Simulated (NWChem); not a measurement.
|  | SMILES | formula | geometry optimised at |
|---|---|---|---|
| A | CC(F)(F)Br | C2H3BrF2 | PBE0/def2-SVP |
| B | [F][Ge]([OH])([F])[F] | GeHOF3 | PBE0/def2-SVP |
| C | [OH][GeH3] | GeH4O | PBE0/def2-SVP |
| D | F[B]([GeH3])F | BGeH3F2 | PBE0/def2-SVP |

**Question.** Rank by dipole moment, lowest first, as NWChem gives it at PBE0/def2-SVP. Flexible species stand in one conformer each, which need not be the lowest.

**Answer.** D (0.65 D), C (1.49 D), A (2.12 D), B (2.37 D)
